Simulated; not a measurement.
Reactions of CH7BSiZn (`B[CH]([SiH3])[ZnH]`).

Isolated molecules relaxed with PBE0-D4/def2-TZVP; ΔE leaves out vibrations. CBS: MP2 limit from def2 TZ/QZ plus the TZ coupled-cluster correction, frozen cores. This one scheme is used for every species. Scalar relativity is left out up to krypton. One conformer a species, not always the lowest.

Q: Order these by ΔE at CCSD(T)/CBS, lowest first. (Estimate.)
A. `B[CH]([SiH3])[ZnH]` + `CBCCF` → `BCCBC` + `F[CH]([SiH3])[ZnH]`
B. `B[CH]([SiH3])[ZnH]` + `CBOC` → `C[BH][ZnH]` + `BC([SiH3])OC`
C. `B[CH]([SiH3])[ZnH]` + `BNC` → `B[N](C)[ZnH]` + `BC[SiH3]`
D. `B[CH]([SiH3])[ZnH]` + `OCS` → `S[CH2][ZnH]` + `BC(O)[SiH3]`
E. `B[CH]([SiH3])[ZnH]` + CH₃OH → `BC([SiH3])OC` + `[ZnH2]`
F. `B[CH]([SiH3])[ZnH]` + dimethylamine → `C[N](C)[ZnH]` + `BC[SiH3]`
G. `B[CH]([SiH3])[ZnH]` + `C#CF` → `[F][ZnH]` + `BC([SiH3])C#C`

A: G (-1.85 eV), C (+0.14 eV), F (+0.24 eV), D (+0.82 eV), A (+1.25 eV), E (+1.48 eV), B (+3.34 eV).

Largest T1 diagnostic: 0.018, for `[F][ZnH]`.

Wall times of runs on species here: PBE0-D4/def2-TZVP vibrational analysis (15 runs), 9 s to 3.6 min each. They ran on 2 to 4 threads of various AMD EPYC, Arm Neoverse and Intel Xeon processors (where recorded). Some shared hosts; development build.
